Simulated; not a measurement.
Values are calculated unless marked as measured or tabulated.
N3+, configuration [He] 2s1.75 3d0.25 (fractional occupations, a model configuration).

Level of theory: Dirac Kohn-Sham, exchange-only B88, spin-unpolarised, spherical densities, point nucleus; open shells fill j = l - 1/2 first (a radial shooting solver on a logarithmic mesh with Libxc functionals).

Energy parts (hartree):
total: -50.64078
kinetic: 50.70525
electron-nucleus: -110.28561
Hartree: 13.96428
exchange: -5.02470

Orbitals (lengths in bohr, moments of r in powers of bohr):
| orbital | occ. | eigenvalue (hartree) | <r^4> | <r> | small-component weight |
|---|---|---|---|---|---|
| 1s1/2 | 2 | -16.70222 | 0.01305 | 0.2287 | 5.90e-04 |
| 2s1/2 | 1.75 | -2.54748 | 3.450 | 1.097 | 9.32e-05 |
| 3d3/2 | 0.25 | -0.66776 | 123.5 | 2.718 | 2.30e-05 |
| 3d5/2 | 0 | -0.66771 | 123.6 | 2.718 | 2.30e-05 |

The highest occupied level is 3d3/2 at -18.171 eV. The density falls to 0.001 e/bohr^3 at r = 2.84 bohr.

Run on one thread of a shared host, so times are rough (Arm Neoverse N1): 0.06 s of CPU time, 0.06 s wall, 13 iterations on 2476 mesh points.
